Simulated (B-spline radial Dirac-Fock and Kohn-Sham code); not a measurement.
## Kohn-Sham estimates against Dirac-Fock for the levels of Fr⁶⁵⁺

System: Fr⁶⁵⁺, configuration [Ar] 3d4.

The density-functional columns are spherical, spin-unpolarised Dirac-Kohn-Sham results without Breit or QED terms: −ε is minus the orbital energy of the initial state and ΔSCF the difference of two total energies. The reference in the last column comes from multi-electron Dirac-Fock with separately optimised hole states, Breit and Lamb-shift corrections added in first order. All numbers are from a radial finite-basis atomic code, in eV; a selection of levels is shown. For the 1s level of heavy atoms much of the gap between ΔSCF and the reference is the Breit and QED part, -606.8 eV here; for other levels the error of the functional can be larger.

```
level    LDA −ε  LDA ΔSCF  Dirac-Fock
    K  105896.7  106654.5    106053.1
   L1   23212.6   23394.5     23419.2
   L2   22576.9   22801.7     22719.1
   L3   19638.2   19827.0     19807.1
   M1    8808.1    8883.9      8912.7
   M2    8549.2    8630.3      8618.6
   M3    7803.6    7877.1      7878.2
 M4,5    7331.1    7415.4      7409.1
```

Values without a named source are computed, but for edge energies of neutral atoms, which are taken from tables.
